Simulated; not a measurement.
Consider the substitution at a C–Si bond: `BC[SiH](C)F` + `BNC` → `BCN(B)C` + `C[SiH2]F`.

Gas-phase electronic energies from the program, PBE0-D4/def2-TZVP geometries. CCSD(T)/CBS is the MP2 limit (def2-TZVPP, def2-QZVPP) plus CCSD(T) − MP2 in def2-TZVPP, frozen cores. DFT in def2-TZVPP. B3LYP here is the variant with VWN-RPA as its local correlation; programs differ in this. Each species was taken in one conformer, which may not be the lowest.

`BC[SiH](C)F`:

Z-matrix (Å, degrees):
```
C
Si 1 1.878
B 1 1.533 2 110.5
H 1 1.096 2 103.5 3 -122.5
H 1 1.095 2 103.4 3 122.4
F 2 1.606 1 106.7 3 178.8
C 2 1.852 1 112.7 3 59.7
H 2 1.485 1 110.5 3 -65.7
H 3 1.198 1 120.9 2 87.3
H 3 1.199 1 120.7 2 -89.2
H 7 1.094 2 110.1 1 -65.5
H 7 1.092 2 111.1 1 174.7
H 7 1.093 2 111.2 1 54.0
```

`BNC`:

```xyz
9

B    -0.102    1.356    0.364
N    -0.423    0.013    0.310
C     0.276   -1.019   -0.419
H     0.853    1.749   -0.245
H    -0.787    2.088    1.019
H    -1.225   -0.322    0.822
H     1.124   -0.572   -0.938
H     0.654   -1.798    0.249
H    -0.370   -1.495   -1.163
```

`BCN(B)C`:

```xyz
14

B     2.038   -0.337   -0.405
C     0.843    0.021    0.511
N    -0.481    0.127   -0.068
B    -0.702    0.595   -1.353
C    -1.553   -0.178    0.855
H     3.146   -0.146    0.004
H     1.879   -0.906   -1.443
H     1.042    0.863    1.188
H     0.884   -0.863    1.187
H    -1.827    0.700   -1.751
H     0.238    0.899   -2.032
H    -1.504    0.470    1.738
H    -1.487   -1.216    1.201
H    -2.515   -0.031    0.367
```

`C[SiH2]F`:

Z-matrix (Å, degrees):
```
C
Si 1 1.853
H 1 1.094 2 110.1
H 1 1.092 2 111.0 3 -119.6
H 1 1.092 2 111.1 3 119.7
F 2 1.604 1 109.4 3 179.8
H 2 1.485 1 111.5 3 61.3
H 2 1.485 1 111.5 3 -61.7
```

(1) Is it downhill or uphill in electronic energy at CCSD(T)/CBS, and by how much? (Best estimate.)

(2) What do these levels give: PBE-D4, B3LYP-D4, B2PLYP, r2SCAN, PBE0, B3LYP, HF/def2-TZVPP, MP2/def2-TZVPP, SCS-MP2/def2-TZVPP, CCSD/def2-TZVPP, SCS-MP2/def2-QZVPP, MP2/CBS(def2)? (An estimate is asked.)

Largest T1 diagnostic among the species: 0.013.

## Answers

(1) The calculation gave: Uphill: ΔE = +23.1 kcal/mol.

(2) Computed: PBE-D4 23.4, B3LYP-D4 22.9, B2PLYP 23.0, r2SCAN 24.4, PBE0 23.8, B3LYP 23.0, HF/def2-TZVPP 22.3, MP2/def2-TZVPP 23.3, SCS-MP2/def2-TZVPP 22.2, CCSD/def2-TZVPP 22.6, SCS-MP2/def2-QZVPP 22.5, MP2/CBS(def2) 23.7 kcal/mol.

Wall-clock times of runs on species here (8 to 14 atoms): PBE0-D4/def2-TZVPP single point (4 runs), 0.85 to 4.2 s each on 2 to 4 threads; PBE-D4/def2-TZVPP single point (4 runs), 0.9 to 3 s each on 2 to 4 threads; B3LYP-D4/def2-TZVPP single point (4 runs), 1.1 to 7 s each on 2 to 4 threads; MP2/def2-QZVPP single point (4 runs), 4.6 to 41 s each on 2 to 4 threads; PBE0-D4/def2-TZVP vibrational analysis (2 runs), 28 to 59 s each on 2 to 4 threads; CCSD(T)/def2-TZVPP single point (4 runs), 1.9 s to 4.1 min each on 2 to 4 threads, plus one NVIDIA H100 GPU for one of the runs. They ran on various AMD EPYC and Arm Neoverse processors (where recorded). Some hosts and some GPUs were shared, and the program was a development build.
